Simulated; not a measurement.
## Abstraction of F: GeF4 + C2HF4O → GeF3 + C2HF5O

Species: GeF4 (tetrafluorogermane) `[F][Ge]([F])([F])[F]`, singlet; C2HF4O `F[C](F)OC(F)F`, doublet; GeF3 `[F][Ge]([F])[F]`, doublet; C2HF5O ((difluoromethoxy)(trifluoro)methane) `FC(F)OC(F)(F)F`, singlet. A radical takes F: the energy is the difference in strength between the Ge–F bond broken and the C–F bond made.

Shapes, held fixed at every level: PBE0-D4/def2-TZVP. Flexible molecules stand in one conformer, not always the lowest. Programs: an electronic-structure code. Electronic energies: no zero-point or thermal term.

```
               level                    kind  ΔE (kJ/mol)  less CCSD(T)/def2-TZVPP core time (sum over the molecules)
       HF/def2-TZVPP            Hartree–Fock        +24.2                    +19.2                                  –
   PBE-D4/def2-TZVPP                     GGA        -20.1                    -25.1                               35 s
r2SCAN-D4/def2-TZVPP                meta-GGA         -4.8                     -9.8                               57 s
  PBE0-D4/def2-TZVPP           global hybrid        -12.0                    -17.0                               44 s
  wB97M-V/def2-TZVPP  range-separated hybrid        -22.5                    -27.5                            2.2 min
  wB97X-V/def2-TZVPP  range-separated hybrid         -7.5                    -12.5                               94 s
   B2PLYP/def2-TZVPP           double hybrid         -0.4                     -5.4                               76 s
  CCSD(T)/def2-TZVPP   coupled cluster or CI         +5.0                      0.0                            3.2 min
```

The highest level, CCSD(T)/def2-TZVPP, gives ΔE = +5.0 kJ/mol; the levels span -22.5 to +24.2. They disagree on the sign: 2 of 8 are positive. The column of differences is taken from that level and isn't an error. No measured value is set beside it here. Open shells run unrestricted unless RO is named. Relativity is left out for Ge unless named. Correlated rows may include outer-core shells of Ge, which these sets cover unevenly. Core time is wall time times threads, on shared x86 and Arm servers, and rough.

Cost: 30 timed runs behind this (inputs of 4 to 9 atoms) took 0.7 to 47 s of wall time each (median 8 s), on 2 to 4 threads of AMD EPYC 7R13 or Intel Xeon 6975P-C (where recorded), plus one NVIDIA H100 GPU for 2 of the runs. For example: PBE-D4/def2-TZVPP single point (4 runs), 0.7 to 8.1 s each on 2 to 4 threads; CCSD(T)/def2-TZVPP single point (4 runs), 6 to 47 s each on 2 to 4 threads, plus one NVIDIA H100 GPU for 2 of the runs. Each time covers all that its run computed. Some hosts and some GPUs were shared with other jobs. The program was a development build.
